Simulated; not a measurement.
Consider the substitution at a C–Al bond: `C=[CH][AlH][CH3]` + `F[Si](F)(F)[SeH]` → `C=C[Se][Si](F)(F)F` + `[CH3][AlH2]`.

Gas-phase electronic energies from the program, PBE0-D4/def2-TZVP geometries. CCSD(T)/CBS is the MP2 limit (def2-TZVPP, def2-QZVPP) plus CCSD(T) − MP2 in def2-TZVPP, frozen cores. This one scheme is used for every species. Functionals use def2-TZVPP. B3LYP here is the variant with VWN-RPA as its local correlation; programs differ in this. For Se outer-core shells are correlated without core-valence functions, which leaves a few kJ/mol of doubt a bond. Scalar relativity is left out up to krypton. Each species was taken in one conformer, which may not be the lowest.

`C=[CH][AlH][CH3]`:

```xyz
11

C    -0.705    0.966   -1.510
C     0.558    0.941   -1.075
Al    1.054   -0.113    0.483
C    -0.337   -1.134    1.401
H    -1.494    0.403   -1.015
H    -1.023    1.543   -2.378
H     1.276    1.538   -1.638
H     2.565   -0.126    0.981
H    -0.820   -1.845    0.724
H     0.053   -1.698    2.251
H    -1.128   -0.476    1.775
```

`F[Si](F)(F)[SeH]`:

Z-matrix (Å, degrees):
```
Si
F 1 1.573
F 1 1.574 2 108.4
F 1 1.574 2 108.4 3 -114.7
Se 1 2.231 2 107.6 3 122.6
H 5 1.470 1 90.6 2 -179.7
```

`C=C[Se][Si](F)(F)F`:

Cartesian coordinates in Å:
```
C -1.190 0.592 -1.284
C -1.070 0.841 0.008
Se 0.595 1.358 0.833
Si 1.360 -0.732 0.846
F 2.758 -0.757 1.571
F 1.559 -1.326 -0.601
F 0.399 -1.731 1.596
H -2.155 0.319 -1.699
H -0.347 0.643 -1.963
H -1.909 0.792 0.692
```

`[CH3][AlH2]`:

Cartesian coordinates in Å:
```
C -0.599 0.600 -0.286
Al 0.696 -0.704 0.367
H -0.459 1.590 0.156
H -0.483 0.721 -1.370
H -1.632 0.286 -0.115
H 2.138 -0.241 0.850
H 0.339 -2.253 0.398
```

| level | ΔE (kJ/mol) | difference from CCSD(T)/CBS |
| --- | --- | --- |
| PBE0-D4 | 47.3 | -2.9 |
| B3LYP-D4 | 46.6 | -3.6 |
| ωB97X-V | 47.9 | -2.3 |
| ωB97M-V | 50.4 | 0.2 |
| B2PLYP | 51.1 | 0.9 |
| r2SCAN | 51.3 | 1.1 |
| PBE0 | 50.8 | 0.6 |
| B3LYP | 53.2 | 3.0 |
| MP2/def2-TZVPP | 46.1 | -4.1 |
| CCSD/def2-TZVPP | 51.1 | 0.9 |
| HF/def2-QZVPP | 56.9 | 6.7 |
| MP2/def2-QZVPP | 46.9 | -3.3 |
| SCS-MP2/def2-QZVPP | 46.9 | -3.3 |
| HF/CBS(def2) | 56.9 | 6.7 |
| MP2/CBS(def2) | 47.2 | -3.0 |
| CCSD/CBS(def2) | 52.1 | 1.9 |
| CCSD(T)/CBS | 50.2 | 0 |

Largest T1 diagnostic among the species: 0.011.

The D4 term adds −6.6 kJ/mol with B3LYP and −3.6 kJ/mol with PBE0; it sums over pairs of atoms, weighted by their polarisabilities, and B3LYP, whose exchange is more repulsive, gets the larger term. In def2-TZVPP, CCSD(T) changes the Hartree–Fock value by −7.2 kJ/mol (the triples alone add −1.9 kJ/mol) and MP2 changes it by −10.2 kJ/mol.

CCSD(T)/CBS has its own doubt, a few kJ/mol and more with outer-core shells, so smaller differences from it don't rank the levels.

Wall times of runs on species here (6 to 11 atoms): PBE0-D4/def2-TZVPP single point (4 runs), 1.2 to 3.3 s each on 2 to 4 threads, plus one NVIDIA H100 GPU for one of the runs; wB97X-V/def2-TZVPP single point (4 runs), 3.4 to 5.5 s each on 2 to 4 threads, plus one NVIDIA H100 GPU for one of the runs; wB97M-V/def2-TZVPP single point (4 runs), 3.9 to 8 s each on 2 to 4 threads, plus one NVIDIA H100 GPU for one of the runs; MP2/def2-QZVPP single point (3 runs), 6.5 to 16 s each on 2 to 4 threads, plus one NVIDIA H100 GPU for one of the runs; CCSD(T)/def2-TZVPP single point (4 runs), 6 to 90 s each on 2 to 4 threads, plus one NVIDIA H100 GPU for one of the runs; CCSD(T)/def2-QZVPP single point, 6.2 min on 2 threads. They ran on AMD EPYC 7R13 or Arm Neoverse V2 (where recorded). Some hosts and some GPUs were shared with other jobs. The program was a development build.
